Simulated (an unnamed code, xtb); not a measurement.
One start relaxed at several levels (xtb for GFN2-xTB, else the unnamed code in def2-TZVP; the unnamed code runs restricted): Ge2Se3, start arrangement: square pyramid, atoms in the order Se-Se-Ge-Ge-Se.

```xyz
5

Se    -0.1952     1.0266    -1.3828
Se    -1.7191     0.0692     0.2097
Ge    -0.0158    -1.4737     0.9122
Ge     1.5082    -0.5163    -0.6804
Se     0.4218     0.8941     0.9412
```
Charge 0, spin multiplicity 1.

Bonds are judged by distance (1.2 times the sum of covalent radii, 1.32 for bridging hydrogen, 1.5 where pieces are held stiffly; atoms across a flat four-ring of two O, N, S or halogen bridges, and doubly bridged s-block atoms, are not joined).

| level | first stationary point | lowering from it (kcal/mol) | final structure | point group | Ge–Se bonds (Å) | Se–Se bonds (Å) | lowest mode (cm⁻¹) | rough cost (core-s, shared machine) |
|---|---|---|---|---|---|---|---|---|
| GFN2-xTB | minimum | 0.0 | planar, 5 bonds (2 Ge with 2 neighbours, 3 Se with 2 neighbours) | C2v | 2.379 to 2.401 | 2.368 | 51 | - |
| B3LYP (VWN5)-D3(BJ) | not tested (no Hessian) | 0.0 | planar, 5 bonds (2 Ge with 2 neighbours, 3 Se with 2 neighbours) | C2v | 2.359 to 2.389 | 2.371 | - | 1000 |

The multiplicity was held at 1; other spin states were not compared, and one may lie lower.
